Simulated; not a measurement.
Reactions of `C[O][In]([CH3])[SH]`.

Calculated with an electronic-structure code (gas phase, PBE0-D4/def2-TZVP geometries, no zero-point term in ΔE). CCSD(T)/CBS is the MP2 limit (def2-TZVPP, def2-QZVPP) plus CCSD(T) − MP2 in def2-TZVPP, frozen cores. This one scheme is used for every species. Functionals use def2-TZVPP. Elements past krypton have def2 core potentials. For Hf, In, Sn outer-core shells are correlated without core-valence functions, which leaves a few kJ/mol of doubt a bond. Each species was taken in one conformer, which may not be the lowest.

| reaction | PBE0-D4 (kJ/mol) | ωB97X-V (kJ/mol) | B2PLYP (kJ/mol) | ωB97M-V (kJ/mol) |
| --- | --- | --- | --- | --- |
| `C[O][In]([CH3])[SH]` + `[NH2][Al]([Cl])[Cl]` → `C[O][In]([NH2])[SH]` + `[CH3][Al]([Cl])[Cl]` | 68 | 69 | 72 | 70 |
| `C[O][In]([CH3])[SH]` → `C[CH](O)[InH][SH]` | 73 | 82 | 89 | 78 |
| `C[O][In]([CH3])[SH]` + `CC(C)[O][SnH2][F]` → `C[O][In]([SH])[O]C(C)C` + `[CH3][SnH2][F]` | 3 | 4 | 5 | 5 |
| `C[O][In]([CH3])[SH]` + H₂S → `C[O][In]([SH])[SH]` + CH₄ | -108 | -104 | -106 | -104 |
| `C[O][In]([CH3])[SH]` + `CCC` → `C[O][In]([CH3])[CH](C)C` + H₂S | 131 | 131 | 133 | 129 |
| `C[O][In]([CH3])[SH]` + `CO[Si]O` → `C[O][In]([OH])[SH]` + `CO[Si]C` | 127 | 127 | 129 | 131 |
| `C[O][In]([CH3])[SH]` + `C[O][Hf]([Cl])([Cl])[Cl]` → `C[O][In]([SH])[O]C` + `[CH3][Hf]([Cl])([Cl])[Cl]` | 168 | 169 | 172 | 170 |
| `C[O][In]([CH3])[SH]` + `F[SiH](F)Cl` → `C[O][In]([CH3])[Cl]` + `F[SiH](F)S` | 5 | 4 | 6 | 6 |
| `C[O][In]([CH3])[SH]` + CH₃OH → `C[O][In]([CH3])[O]C` + H₂S | 76 | 66 | 67 | 70 |
| `C[O][In]([CH3])[SH]` + `O=CC(O)[SiH2]O` → `[CH3][In]([SH])[SiH2]O` + `COC(O)C=O` | 36 | 42 | 48 | 43 |

(1) Give the CCSD(T)/CBS values in the same order. (Estimate.)

Largest T1 diagnostic: 0.016, for `C[O][In]([OH])[SH]`.

Results:

(1) The calculation gave: 68, 87, 1, -105, 124, 125, 163, 7, 66, 50 kJ/mol.

Wall-clock times of runs on species here (3 to 20 atoms): PBE0-D4/def2-TZVPP single point (27 runs), 0.25 to 13 s each on 2 to 4 threads, plus one NVIDIA H100 GPU for 8 of the runs; PBE0-D4/def2-TZVP vibrational analysis (17 runs), 1.7 s to 6.7 min each on 2 to 4 threads, plus one NVIDIA H100 GPU for 3 of the runs. They ran on various AMD EPYC and Arm Neoverse processors (where recorded). Some hosts and some GPUs were shared, so the times are rough. The program was a development build.
